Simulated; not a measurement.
Total energies of [(Me)3Hf]2S (C6H18Hf2S) from the program at PBE0-D4/def2-TZVP, gas phase (1 Eh = 27.2114 eV = 2625.5 kJ/mol). The reference geometry is relaxed at r2SCAN-D4/def2-SVP.

Cartesian coordinates in Å:
```
Hf -0.0399 1.9300 0.2662
C 0.8084 3.9513 -0.0028
C -1.8196 2.1527 1.5603
C -0.7116 1.2678 -1.7346
S 1.6303 0.3695 1.1434
Hf 0.7888 -1.7558 0.2628
C -1.4227 -1.7807 0.3129
C 1.4600 -3.4557 1.5019
C 1.4474 -2.1896 -1.8034
H 0.0596 4.6254 -0.4657
H 1.1070 4.4080 0.9599
H 1.7000 3.9520 -0.6573
H -1.8679 1.4151 2.3823
H -1.8167 3.1586 2.0263
H -2.7616 2.0673 0.9847
H -0.2322 1.8985 -2.5098
H -0.4840 0.2165 -1.9950
H -1.8068 1.3931 -1.8418
H -1.9032 -0.7988 0.4867
H -1.7644 -2.4506 1.1272
H -1.8384 -2.1776 -0.6337
H 1.1032 -3.3840 2.5465
H 1.0764 -4.4099 1.0878
H 2.5629 -3.5345 1.5363
H 2.2182 -2.9863 -1.7854
H 1.8913 -1.3211 -2.3234
H 0.6153 -2.5612 -2.4323
```

| state | geometry | energy (Eh) |
| --- | --- | --- |
| charge 0 singlet | reference | -733.46022 |
| charge 1 doublet | reference | -733.13775 |
| charge -1 doublet | reference | -733.46616 |
| free Hf atom (triplet) | – | -47.84253 |
| free C atom (triplet) | – | -37.80537 |
| free S atom (triplet) | – | -397.97371 |
| free H atom (doublet) | – | -0.50104 |

In the def2 sets Hf takes a core potential; there is no spin–orbit coupling.

Question: Work out the vertical ionisation energy to the doublet.

Answer: E(charge 1 doublet) − E(charge 0 singlet) = -733.13775 − (-733.46022) = 0.32247 Eh = 8.77 eV. For comparison, −ε of the highest occupied level is 7.35 eV at this level, 1.42 eV less.

Question: Work out the vertical electron affinity, to the doublet.

Answer: E(charge 0 singlet) − E(charge -1 doublet) = -733.46022 − (-733.46616) = 0.00594 Eh = 0.16 eV. The basis lacks diffuse functions, which makes affinities too small.

Question: Give the fundamental gap IE − EA, the Mulliken electronegativity (IE + EA)/2 and the hardness (IE − EA)/2.

Answer: From the values in Eh: IE − EA = 0.32247 − 0.00594 = 0.31653 Eh = 8.61 eV; (IE + EA)/2 = 4.47 eV; (IE − EA)/2 = 4.31 eV. The HOMO–LUMO gap of the same run is 5.91 eV, 2.70 eV smaller than the fundamental gap.

Question: What is the binding energy per atom against free atoms?

Answer: Atoms: 2 × (-47.84253) + 6 × (-37.80537) + 1 × (-397.97371) + 18 × (-0.50104) = -729.50971 Eh. Binding: -729.50971 − (-733.46022) = 3.95051 Eh = 107.50 eV, or 3.98 eV for each of 27 atoms (no zero-point energy, no counterpoise term).

At PBE0-D4/def2-TZVP the highest occupied level of the charge -1 doublet lies above zero (up to 1.23 eV). By energy differences its removal costs 0.16 eV (vertical, to the charge 0 singlet, at PBE0-D4/def2-TZVP); self-interaction error and the lack of diffuse functions both raise the level.

Timing: 3 timed runs behind this (PBE0-D4/def2-TZVP single point; inputs of 27 atoms) needed 24 s to 1.9 min of wall time each, on 4 threads of Arm Neoverse V2. Launch command: `dft run in.yaml --threads 4 --pin off --events-out ev --progress --plain --max-ram 6963MiB`. The hosts were shared, and the program was a development build.
